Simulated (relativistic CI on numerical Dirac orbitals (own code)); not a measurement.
**Bk³⁺ (5f8) in a crystal field**

Calculated by Dirac-Coulomb-Breit CI, separate exchange-only KLI orbitals for each configuration, QED by a radiative potential, one configuration in a parametric crystal field, unscaled Slater integrals (own radial code). With so little scaling, terms lie 10 to 35 % too far apart, which can change the order of excited levels.

Field parameters in Wybourne normalisation. The field is a parameter set, without covalency.

S and J are read from ⟨S²⟩ = S(S + 1) and ⟨J²⟩ = J(J + 1) of each level; they are not fictitious spins.

C2v, B20 = -1610, B22 = -970, B40 = -470, B42 = 790, B44 = -510, B60 = 880, B62 = 420, B64 = 770, B66 = -1520 cm⁻¹, the lowest 10 levels:

```csv
E (cm⁻¹),Degeneracy,S,J
0.0,1,2.82,6.00
0.3,1,2.82,6.00
303,1,2.82,5.99
304,1,2.82,5.99
504,1,2.82,5.99
549,1,2.82,5.99
628,1,2.82,5.99
758,1,2.82,5.99
783,1,2.82,5.98
1039,1,2.82,5.99
```

C2v, B20 = 390, B22 = 860, B40 = -1870, B42 = 1490, B44 = 1500, B60 = 1230, B62 = -470, B64 = 130, B66 = 1330 cm⁻¹, the lowest 10 levels:

| E (cm⁻¹) | Degeneracy | S | J |
| --- | --- | --- | --- |
| 0.0 | 1 | 2.82 | 5.99 |
| 0.8 | 1 | 2.82 | 5.99 |
| 27.9 | 1 | 2.82 | 5.98 |
| 34.4 | 1 | 2.82 | 5.98 |
| 157 | 1 | 2.82 | 5.98 |
| 229 | 1 | 2.82 | 5.99 |
| 370 | 1 | 2.82 | 5.97 |
| 387 | 1 | 2.82 | 5.99 |
| 388 | 1 | 2.82 | 5.99 |
| 392 | 1 | 2.82 | 5.99 |

The next free-ion level lies 4520 cm⁻¹ above the lowest; the field splits the ground level into components whose J stays near 6 as long as their spread is small against that gap.

Levels of this model without a field, named by their leading LS term: ⁷F6 0, ⁷F5 4520, ⁷F4 5076, ⁷F3 7524, ⁷F2 8410, ⁷F1 9537, ⁷F0 9882, ⁵D4 17481 cm⁻¹.
